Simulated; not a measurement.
Reactions of AlF2H3OSiZn (`[F][Al]([F])[Zn][O][SiH3]`).

Computed with an electronic-structure code on PBE0-D4/def2-TZVP structures; ΔE is electronic, products minus reactants. CCSD(T)/CBS is the MP2 limit (def2-TZVPP, def2-QZVPP) plus CCSD(T) − MP2 in def2-TZVPP, frozen cores. This one scheme is used for every species. Functionals use def2-TZVPP. Elements past krypton have def2 core potentials. For Br, I outer-core shells are correlated without core-valence functions, which leaves a few kJ/mol of doubt a bond. Scalar relativity is left out up to krypton. One conformer a species, not always the lowest.

```tsv
reaction	CCSD(T)/CBS(def2) (kJ/mol)
`[F][Al]([F])[Zn][O][SiH3]` + `C=CCO[SiH3]` → `[SiH3][O][Zn][O][SiH3]` + `C=C[CH2][Al]([F])[F]`	-89
`[F][Al]([F])[Zn][O][SiH3]` + `NS` → `[F][Al]([F])[SH]` + `[NH2][Zn][O][SiH3]`	-172
`[F][Al]([F])[Zn][O][SiH3]` + NH₃ → `[NH2][Al]([F])[F]` + `[SiH3][O][ZnH]`	-40
`[F][Al]([F])[Zn][O][SiH3]` + CH₃NH₂ → `C[NH][Al]([F])[F]` + `[SiH3][O][ZnH]`	-39
`[F][Al]([F])[Zn][O][SiH3]` + HI → `[F][Al]([F])[I]` + `[SiH3][O][ZnH]`	?
`[F][Al]([F])[Zn][O][SiH3]` + HBr → `[F][Al]([F])[Br]` + `[SiH3][O][ZnH]`	-101
`[F][Al]([F])[Zn][O][SiH3]` + `N=C=O` → `O=C=[N][Al]([F])[F]` + `[SiH3][O][ZnH]`	?
```

(1) Fill in the missing values. (Estimate.)

Largest T1 diagnostic: 0.018, for `N=C=O`.

## Answers

(1) The calculation gave: `[F][Al]([F])[Zn][O][SiH3]` + HI → `[F][Al]([F])[I]` + `[SiH3][O][ZnH]`: -93.4 kJ/mol; `[F][Al]([F])[Zn][O][SiH3]` + `N=C=O` → `O=C=[N][Al]([F])[F]` + `[SiH3][O][ZnH]`: -84.4 kJ/mol.

Wall-clock times of runs on species here (2 to 13 atoms): PBE0-D4/def2-TZVPP single point (18 runs), 0.35 to 5 s each on 2 to 4 threads, plus one NVIDIA H100 GPU for 2 of the runs; PBE0-D4/def2-TZVP vibrational analysis (18 runs), 3.5 s to 3.8 min each on 2 to 4 threads, plus one NVIDIA H100 GPU for 2 of the runs. They ran on various AMD EPYC and Arm Neoverse processors (where recorded). Some hosts and some GPUs were shared, and the program was a development build.
